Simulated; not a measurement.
Fm IV, configuration [Rn] 5f10 7s1 (not the ground configuration).

Calculated with a radial shooting solver on a logarithmic mesh with Libxc functionals: Dirac Kohn-Sham, PBE, spin-unpolarised, spherical densities, finite nucleus; open shells are shared between the two j in proportion to 2j + 1; Fermi nuclear charge, rms radius 5.89 fm (estimated from 0.836 A^(1/3) + 0.57 fm).

Energy parts (eV):
total: -949106.07
kinetic: 1221524.59
electron-nucleus: -2501584.80
Hartree: 346176.76
exchange-correlation: -15222.62

Orbitals (lengths in bohr, moments of r in powers of bohr; <r^-3> diverges for s and p1/2; r(max) is where P^2 peaks):
| orbital | occ. | eigenvalue (eV) | r(max) | <r^-3> |
|---|---|---|---|---|
| 1s1/2 | 2 | -142175.3 | 0.006922 | - |
| 2s1/2 | 2 | -27464.59 | 0.04254 | - |
| 2p1/2 | 2 | -26604.52 | 0.02952 | - |
| 2p3/2 | 4 | -20758.51 | 0.03955 | 48060 |
| 3s1/2 | 2 | -7140.302 | 0.1207 | - |
| 3p1/2 | 2 | -6737.252 | 0.1110 | - |
| 3p3/2 | 4 | -5361.129 | 0.1307 | 12370 |
| 3d3/2 | 4 | -4725.619 | 0.09983 | 2220 |
| 3d5/2 | 6 | -4461.196 | 0.1049 | 1619 |
| 4s1/2 | 2 | -1931.448 | 0.2676 | - |
| 4p1/2 | 2 | -1743.097 | 0.2626 | - |
| 4p3/2 | 4 | -1369.508 | 0.2998 | 3420 |
| 4d3/2 | 4 | -1071.797 | 0.2864 | 586.6 |
| 4d5/2 | 6 | -1005.461 | 0.2967 | 415.0 |
| 4f5/2 | 6 | -613.2129 | 0.2476 | 107.6 |
| 4f7/2 | 8 | -594.7855 | 0.2520 | 99.52 |
| 5s1/2 | 2 | -472.6391 | 0.5443 | - |
| 5p1/2 | 2 | -394.6035 | 0.5550 | - |
| 5p3/2 | 4 | -297.6695 | 0.6288 | 882.4 |
| 5d3/2 | 4 | -183.1226 | 0.6650 | 130.3 |
| 5d5/2 | 6 | -168.6962 | 0.6880 | 90.44 |
| 5f5/2 | 4.28571 | -42.6022 | 0.8071 | 13.44 |
| 5f7/2 | 5.71429 | -40.4084 | 0.8232 | 12.10 |
| 6s1/2 | 2 | -94.7842 | 1.132 | - |
| 6p1/2 | 2 | -70.6555 | 1.218 | - |
| 6p3/2 | 4 | -54.0778 | 1.416 | 142.9 |
| 7s1/2 | 1 | -26.5486 | 2.619 | - |

The highest occupied level is 7s1/2 at -26.549 eV. The electron density at the nucleus is 1.218e+07 e/bohr^3. Summed over all electrons, <r^2> = 53.96 bohr^2, which gives a Langevin (diamagnetic) susceptibility term of -42.7 x 10^-6 cm^3/mol. The density falls to 0.001 e/bohr^3 at r = 3.93 bohr.

Cost: the calculation behind this took 0.26 s on one thread (processor not recorded).
